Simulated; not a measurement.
Task: Charge is removed step by step from the 4d level of the radon ion Rn+, starting from [Hg] 6p5. All-electron calculation, scalar-relativistic Kohn-Sham, PBEsol, spin-unpolarised, spherical densities, finite nucleus; Fermi nuclear charge, rms radius 5.6915 fm. Program: a radial shooting solver on a logarithmic mesh with Libxc functionals. At the starting occupation the eigenvalue is -528.62 eV. Estimate the energy to remove one whole electron from this level, the eigenvalue at the end, and how far E(n) bends from a straight line.

Result: Delta-SCF 544.49 eV; final eigenvalue -562.29 eV; the deviation from the straight line is -4.205 eV at 0.5 electron removed, the largest on the grid computed. Slater's transition state (half an electron removed) gives 545.23 eV. Integrating minus the eigenvalue over the occupation (Janak's theorem) gives 545.30 eV. In this scalar-relativistic scheme the density is built from large components alone, so the theorem holds only approximately. The mean slope of the eigenvalue, de/dn, is 33.7 eV per electron.

Cost: 9 timed runs behind this took 0.11 to 0.12 s of wall time each (median 0.11 s), on one thread (processor not recorded).
